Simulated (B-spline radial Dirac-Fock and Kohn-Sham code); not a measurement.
These are calculated numbers from a B-spline atomic structure program; the model is Dirac-Fock (average of configuration) total-energy differences with a finite nucleus, the Breit interaction including its frequency dependence, and self-energy and vacuum-polarisation corrections. No correlation.

Q: An atom or ion in its tabulated ground configuration has these computed binding energies (the last is its least bound level). Which is it?

| level | binding energy (eV) |
| --- | --- |
| L1 | 19252.7 |
| L2 | 18540.6 |
| M1 | 6058.4 |
| M2 | 5742.5 |
| M4 | 4644.0 |
| N1 | 2595.1 |
| N4,5 | 2025.1 |

A: At⁴⁰⁺: Z = 85 with 45 electrons, [Kr] 4d9.

Q: Identify the element and charge state from the binding energies below (tabulated ground configuration; the least bound level is included).

```tsv
level	binding energy (eV)
K	112015.5
L1	27863.4
L2,3	25507.6
```

A: Fr⁸²⁺: Z = 87 with 5 electrons, [He] 2s2 2p1. The hydrogen-like estimate √(E/Ry) = 90.7 for the K level lies 3.7 above Z (screening lowers it, relativity raises it); the outermost level, at 25507.6 eV, fixes the charge.

Q: An atom or ion in its tabulated ground configuration has these computed binding energies (the last is its least bound level). Which is it?

```
level  binding energy (eV)
   1s             135000.3
2p1/2              27812.0
3p3/2               8256.1
3d3/2               7662.7
   4s               4633.6
4p3/2               4045.5
   4d               3746.6
```

A: Bk⁵⁹⁺: Z = 97 with 38 electrons, [Kr] 4d2. The hydrogen-like estimate √(E/Ry) = 99.6 for the K level lies 2.6 above Z (screening lowers it, relativity raises it); the outermost level, at 3746.6 eV, fixes the charge.

Q: Identify the element and charge state from the binding energies below (tabulated ground configuration; the least bound level is included).

```tsv
level	binding energy (eV)
K	5564.6
L1	731.4
L2	623.1
L3	616.2
M1	161.7
M2	127.9
M3	127.0
```

A: V⁵⁺: Z = 23 with 18 electrons, [Ne] 3s2 3p6. The hydrogen-like estimate √(E/Ry) = 20.2 for the K level lies 2.8 below Z; the outermost level, at 127.0 eV, fixes the charge.
